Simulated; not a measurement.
Values are calculated unless marked as measured or tabulated.
All-electron atom: Ti+ in [Ar] 3d1 4s1 4d1 (not the ground configuration). Level of theory: non-relativistic Kohn-Sham, PBE, spin-polarised, spherical densities, point nucleus; open shells are filled with parallel spins first (a radial shooting solver on a logarithmic mesh with Libxc functionals).

Unscreened Slater integrals over Kohn-Sham orbitals (cm^-1). They are taken over the spin-up orbitals.

F0(4d,4d): 38004
F2(4d,4d): 19748
F4(4d,4d): 13148
F0(4d,4s): 46003
G2(4d,4s): 12398
F0(4d,3d): 51072
F2(4d,3d): 8881.0
F4(4d,3d): 3911.2
G0(4d,3d): 3772.0
G2(4d,3d): 3757.8
G4(4d,3d): 2710.6
F0(4d,3p): 51996
F2(4d,3p): 7558.3
G1(4d,3p): 4312.8
G3(4d,3p): 3042.5
F0(4s,4s): 67794
F0(4s,3d): 83948
G2(4s,3d): 11725
F0(4s,3p): 86222
G1(4s,3p): 6213.5
F0(3d,3d): 153300
F2(3d,3d): 71492
F4(3d,3d): 44597
F0(3d,3p): 167550
F2(3d,3p): 79648
G1(3d,3p): 99233
G3(3d,3p): 60030
F0(3p,3p): 186030
F2(3p,3p): 93638

Derived for the open shells (J is the average intra-shell exchange parameter used in DFT+U). 3d: Racah B = F2/49 - 5 F4/441 = 953.4 cm^-1, C = 35 F4/441 = 3539 cm^-1, C/B = 3.71, F4/F2 = 0.624, J = (F2 + F4)/14 = 8292 cm^-1. 4d: Racah B = F2/49 - 5 F4/441 = 253.9 cm^-1, C = 35 F4/441 = 1044 cm^-1, C/B = 4.11, F4/F2 = 0.666, J = (F2 + F4)/14 = 2350 cm^-1.

The calculation behind this took 0.15 s (wall time) on one thread of Intel Xeon Platinum 8488C. The host was shared with other jobs.
